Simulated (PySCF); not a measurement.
Isomers of CH3B2N. Isolated molecules, 0 K electronic values unless said otherwise. One relaxed conformer stands for each flexible species; it need not be the lowest. Strings in code marks are SMILES.

Quantity: electronic energy of isomers of CH3B2N relative to `B=NB=C`, in kJ/mol.

A: `C=BB=N`
B: `BB=C=N`
C: `B=C=BN`
D: `[H]/B=C\B=N`
E: `NB1B=C1`
F: `BBC#N`

Question: Put the candidates in order of electronic energy of isomers of CH3B2N relative to `B=NB=C`, lowest first, for PBE0-D3(BJ)/def2-TZVP (PySCF).

Answer: C (69.3 kJ/mol), D (78.0 kJ/mol), A (98.4 kJ/mol), F (151.9 kJ/mol), E (158.0 kJ/mol), B (282.1 kJ/mol)
